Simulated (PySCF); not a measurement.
Precursor series metal swap MX4 Cl. Isolated molecules, 0 K electronic values unless said otherwise.

The HOMO–LUMO gap from two functionals at the same geometries (TPSS-D3(BJ)/def2-SVP), both in PySCF: PBE-D3(BJ)/def2-TZVP and B3LYP-D3(BJ)/def2-TZVP. B3LYP has the VWN-RPA correlation part, as in Gaussian. 

```csv
species,PBE-D3(BJ)/def2-TZVP (eV),B3LYP-D3(BJ)/def2-TZVP (eV)
M = Zr ([Zr(Cl)4]),4.77,6.43
"M = Nb, oxo ([Nb(=O)(Cl)3])",4.21,5.86
"M = Mo, oxo ([Mo(=O)(Cl)4])",1.42,2.78
"M = W, oxo ([W(=O)(Cl)4])",2.03,3.48
"M = Cr, dioxo ([Cr(=O)2(Cl)2])",2.51,4.14
"M = Mo, dioxo ([Mo(=O)2(Cl)2])",3.71,5.45
```

Over these rows, drawn at random from the members with no instability flagged (it was tested for open shells, ions and some series alone), PBE minus B3LYP-D3(BJ): mean -1.58 eV, from -1.74 eV to -1.36 eV.
